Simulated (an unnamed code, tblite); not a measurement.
Spin states of fac-Mo(C2H4)3(CO)3 (C9H12MoO3), formally d⁶, each relaxed with PBE-D4/def2-SVP in the unnamed code. Electronic energies in the gas phase.

In the def2 sets Mo takes a core potential; there is no spin–orbit coupling. The xTB rows come from tblite. Correlated methods freeze 12 core orbitals; core or outer-core shells of Mo are correlated, in sets that lack core-valence functions. The rows differ in basis, and correlated rows in double-zeta sets carry the largest basis error. The name describes the singlet; other states may take another shape.

Singlet geometry (C3 within 0.1 Å):

```xyz
25

Mo   -0.0606   -0.1475    0.4892
C     0.2103   -1.4148   -1.5493
C     1.1767   -1.9274   -0.6918
H    -0.7370   -1.9557   -1.6977
H     0.4860   -0.6959   -2.3354
H     2.2291   -1.6140   -0.7654
H     1.0024   -2.8625   -0.1376
C    -0.7994    0.9332    1.9829
O    -1.2368    1.5284    2.8861
C    -1.4629    1.1623   -0.9775
C    -2.3044    0.1694   -0.4894
H    -1.4942    2.1735   -0.5434
H    -1.0296    1.0812   -1.9858
H    -2.5398   -0.7240   -1.0874
H    -2.9937    0.3719    0.3447
C     1.3593   -0.7457    1.7425
O     2.1627   -1.0923    2.5144
C     1.6364    1.1925   -0.5870
C     1.2137    1.9666    0.4873
H     2.5699    0.6134   -0.5150
H     1.2748    1.4043   -1.6044
H     0.4976    2.7910    0.3499
H     1.7899    1.9957    1.4249
C    -1.1625   -1.6596    1.1558
O    -1.7881   -2.5439    1.5893
```

Triplet geometry (C3 within 0.1 Å):

| atom | x (Å) | y (Å) | z (Å) |
| --- | --- | --- | --- |
| Mo1 | -0.203 | 0.126 | -0.362 |
| C2 | -0.618 | 1.029 | 1.775 |
| C3 | -0.113 | 2.173 | 1.120 |
| H4 | -1.670 | 0.986 | 2.096 |
| H5 | 0.065 | 0.402 | 2.376 |
| H6 | 0.945 | 2.462 | 1.213 |
| H7 | -0.802 | 2.964 | 0.787 |
| C8 | -0.314 | -1.022 | -2.015 |
| O9 | -0.415 | -1.688 | -2.969 |
| C10 | -0.260 | -2.075 | 0.476 |
| C11 | -1.624 | -1.730 | 0.591 |
| H12 | 0.064 | -2.850 | -0.235 |
| H13 | 0.405 | -1.955 | 1.351 |
| H14 | -2.040 | -1.362 | 1.541 |
| H15 | -2.352 | -2.121 | -0.136 |
| C16 | 0.338 | 1.774 | -1.391 |
| O17 | 0.658 | 2.706 | -2.016 |
| C18 | 2.126 | 0.261 | -0.034 |
| C19 | 2.075 | -0.654 | -1.107 |
| H20 | 2.554 | 1.266 | -0.173 |
| H21 | 2.190 | -0.120 | 1.002 |
| H22 | 2.121 | -1.739 | -0.932 |
| H23 | 2.323 | -0.319 | -2.126 |
| C24 | -2.164 | 0.593 | -0.400 |
| O25 | -3.291 | 0.896 | -0.434 |

Only these spin states were relaxed. A quintet, which d6 allows, wasn't run and may lie lower.

Second-order perturbation terms are unreliable where d shells bring near-degenerate states, and here MP2/def2-SVP lies more than 0.4 eV from the median of the functionals without such a term.

Problem. Estimate which spin state lies lowest at each of these levels, and by how much: GFN2-xTB; HF/def2-SVP; PBE-D4/def2-TZVP; r2SCAN-D4/def2-TZVP; PBE0-D4/def2-TZVP; r2SCAN0-D4/def2-TZVP; BHLYP-D4/def2-TZVP; MP2/def2-SVP.

Solution. 
| level | triplet − singlet (kJ/mol) | lowest of these | remarks |
| --- | --- | --- | --- |
| GFN2-xTB | 264.2 | singlet | – |
| HF/def2-SVP | 288.9 | singlet | spin-contaminated (⟨S²⟩ 2.14) (triplet), test for broken spin undecided (singlet) |
| PBE-D4/def2-TZVP | 267.6 | singlet | – |
| r2SCAN-D4/def2-TZVP | 270.5 | singlet | – |
| PBE0-D4/def2-TZVP | 281.5 | singlet | – |
| r2SCAN0-D4/def2-TZVP | 281.0 | singlet | – |
| BHLYP-D4/def2-TZVP | 295.2 | singlet | – |
| MP2/def2-SVP | 407.3 | singlet | spin-contaminated (⟨S²⟩ 2.14) (triplet), test for broken spin undecided (singlet) |

Change of the triplet − singlet gap on mixing in exact exchange, in kJ/mol: PBE to PBE0 (25 % exact exchange) 13.9; r2SCAN to r2SCAN0 (25 % exact exchange) 10.6. The xTB methods have no spin-polarisation term.

```json
{"state": "singlet", "donor atoms": "9", "mean metal–ligand distance (Å)": "2.290", "range (Å)": "1.99–2.47", "Mulliken spin on the metal (PBE0)": "0"}
{"state": "triplet", "donor atoms": "9", "mean metal–ligand distance (Å)": "2.299", "range (Å)": "2.02–2.53", "Mulliken spin on the metal (PBE0)": "0.79"}
```

⟨S²⟩ at PBE0-D4/def2-TZVP: singlet 0.00 (pure 0.00), triplet 2.01 (pure 2.00).

Run times (inputs of 25 atoms): wall time on Intel Xeon at 2.5 GHz. For example: PBE-D4/def2-TZVP single point in the unnamed code (2 runs), 93 s to 1.8 min each on 4 threads; r2SCAN-D4/def2-TZVP single point in the unnamed code (2 runs), 2 to 2.8 min each on 4 threads; PBE0-D4/def2-TZVP single point in the unnamed code (2 runs), 2.8 to 4.4 min each on 4 threads; BHLYP-D4/def2-TZVP single point in the unnamed code (2 runs), 4.1 to 4.3 min each on 4 threads; PBE-D4/def2-SVP relaxation in the unnamed code (2 runs), 3.9 to 5 min each on 4 threads. The times give a sense of scale, and aren't a controlled comparison. The hosts were shared, and the unnamed code was a development build.
